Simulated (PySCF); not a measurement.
These 5 structures share the formula C10H11N. The calculation used PBE0-D3(BJ)/def2-SVP geometry optimisation, gas phase in PySCF. Energies are electronic, without zero-point or thermal terms, for one conformer each. No frequencies were run at this level. Point groups hold within 0.08 Å.

Problem. Order them by energy at this level, lowest first, and give relative energies in kJ/mol.
A. `[CH3:1][c:2]1[cH:3][cH:4][cH:5][c:6]([C@H:7]([CH3:8])[C:9]#[N:10])[cH:11]1` with C5–C6–C7–C8 -95°
B. `C#Cc1ccc(N(C)C)cc1`
C. `[CH3:1]/[N:2]=[CH:3]/[C@:4]12[C@H:5]3[C@@H:6]4[C@@H:7]5[C@H:8]3[C@H:9]1[C@@H:10]5[C@H:11]24` with N2–C3–C4–C5 -1°
D. `[CH2:1]=[C:2]([CH3:3])/[CH:4]=[CH:5]\[c:6]1[cH:7][cH:8][cH:9][cH:10][n:11]1` with C1–C2–C4–C5 -167°, C4–C5–C6–C7 47°
E. `[CH3:1][CH:2]([CH3:3])[c:4]1[cH:5][cH:6][c:7]([C:8]#[N:9])[cH:10][cH:11]1` with C1–C2–C4–C5 -63°

Solution. E (0.0), A (5.3), D (98.2), B (179.7), C (484.0).

As drawn, the lowest has an aromatic ring and a C≡N group, which the highest lacks; the highest has a four-membered ring, a C=N bond and a quaternary carbon, which the lowest lacks. Neighbours about 10 kJ/mol apart or less (CC(C)c1ccc(C#N)cc1 and Cc1cccc([C@H](C)C#N)c1) can change places with a better method, another conformer or zero-point energy.

```tsv
SMILES	E (Eh)	E rel (kJ/mol)	dipole (D)	point group	A, B, C (MHz)
CC(C)c1ccc(C#N)cc1	-441.60757	0.0	5.21	Cs	3292, 546.8, 521.8
Cc1cccc([C@H](C)C#N)c1	-441.60554	5.3	3.75	C1	1779, 768.6, 620.7
C=C(C)/C=C\c1ccccn1	-441.57018	98.2	2.07	C1	2595, 664.4, 591.9
C#Cc1ccc(N(C)C)cc1	-441.53912	179.7	3.62	near C2v	3486, 578.9, 499.6
C/N=C/[C@]12[C@H]3[C@@H]4C5[C@H]3[C@H]1[C@@H]5[C@@H]42	-441.42323	484.0	1.17	Cs	3159, 785.2, 775.6
```

Problem. As an exercise, what shares would exp(−E/RT) give at 500 K from these electronic energies alone (no entropy, no degeneracies)?

Solution. RT = 4.157 kJ/mol: CC(C)c1ccc(C#N)cc1 78.3 %, Cc1cccc([C@H](C)C#N)c1 21.7 %, C=C(C)/C=C\c1ccccn1 under 0.1 %, C#Cc1ccc(N(C)C)cc1 under 0.1 %, C/N=C/[C@]12[C@H]3[C@@H]4C5[C@H]3[C@H]1[C@@H]5[C@@H]42 under 0.1 %.

Run times: 5 timed runs behind this (PBE0-D3(BJ)/def2-SVP geometry optimisation; inputs of 22 atoms) needed 96 s to 3.5 min of wall time each (median 2.5 min), on 1 to 2 threads of various AMD EPYC, Arm Neoverse and Intel Xeon processors (where recorded). Some hosts were shared, so the times are rough.
